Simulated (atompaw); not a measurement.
## Logarithmic derivatives: B (Z = 5), PAW (atompaw)

atompaw 4.2.0.5 input, output lines left out:

```
B 5
GGA-PBE scalarrelativistic loggrid 1500 logderivrange -3 5 201
2 2 0 0 0 0
2 1 1
0 0 0
c
v
v
1
3.00 2.95 2.60 1.65
y
-0.05
n
y
4.65
n
custom rrkj gramschmidtortho besselshape
2 1 troulliermartins
1.60
1.60
3.00
3.00
```

The phase is arctan(r·u′/u) with u = r·R(r), unwrapped; energies in Ry, scanned from -3 to 5 Ry. A pole is an energy at which the radial function vanishes at the test radius. The pseudo phase is shifted by a multiple of π to meet the all-electron one at the reference energy, and phase errors are pseudo minus all-electron; the curves can meet again beyond the range given. Levels narrower than the energy grid can be missing from the lists of poles.

```
channel  radius (bohr)  reference energy (Ry)  poles, all-electron  poles, pseudo  unbroken range about the reference energy with phases within 0.05 rad  phase error 1 Ry above the reference energy (rad)
      s           3.02                  -0.69          -0.39, 3.73    -0.39, 3.80                                                        the whole range                                             +0.000
      p           3.02                  -0.27           0.10, 3.53     0.15, 3.69                                                              below 0.3                                             +0.111
```

Phases in the p channel:

```tsv
E (Ry)	all-electron	pseudo
-3.00	1.372	1.379
-2.52	1.351	1.360
-2.04	1.322	1.334
-1.56	1.277	1.292
-1.08	1.186	1.209
-0.60	0.841	0.881
-0.12	-1.317	-1.305
0.36	-1.717	-1.662
0.84	-1.932	-1.794
1.32	-2.447	-1.955
1.80	-3.922	-2.404
2.28	-4.436	-3.907
2.76	-4.594	-4.468
3.24	-4.676	-4.631
3.72	-4.734	-4.718
4.20	-4.787	-4.783
4.68	-4.849	-4.849
```

Timing: the atompaw run behind this took 0.4 s of wall time on one thread (processor not recorded).
